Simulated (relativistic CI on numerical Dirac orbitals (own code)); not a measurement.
Bh⁵⁺ (6d2) in a crystal field

Calculated by Dirac-Coulomb-Breit CI, orbitals from a KLI potential per configuration, QED by a radiative potential, valence Slater integrals scaled by 0.75, one configuration in a parametric crystal field (own radial code).

Field parameters in Wybourne normalisation: Td as Oh with Dq negative (B⁴₀ = 21Dq, B⁴₄ = √(5/14) B⁴₀). The field is a parameter set, without covalency.

S is read from ⟨S²⟩ = S(S + 1).

Powder χT (cm³ K mol⁻¹) by Van Vleck's formula, with temperature-independent terms:

```tsv
Field	2 K	5 K	10 K	20 K	50 K	100 K	200 K	300 K
Td, 10Dq = -4950 cm⁻¹	0.0494	0.0504	0.0521	0.0554	0.0655	0.0822	0.116	0.149
Td, 10Dq = -8950 cm⁻¹	0.00513	0.00569	0.00661	0.00845	0.014	0.0232	0.0417	0.0601
Td, 10Dq = -12900 cm⁻¹	0.00693	0.00734	0.00801	0.00937	0.0134	0.0202	0.0337	0.0473
Td, 10Dq = -16850 cm⁻¹	0.0466	0.0469	0.0475	0.0486	0.0519	0.0575	0.0686	0.0797
```

(1) For Td, 10Dq = -4950 cm⁻¹: what effective moment follows at 300 K?

Results:

(1) μ_eff = √(8χT) = 1.09 μB. The ground level has S = 0.91; the spin-only moment for S = 1 is 2.83 μB. The difference comes from the orbital moment, spin-orbit mixing of terms and temperature-independent paramagnetism, all larger in this ionic model than in covalent complexes.
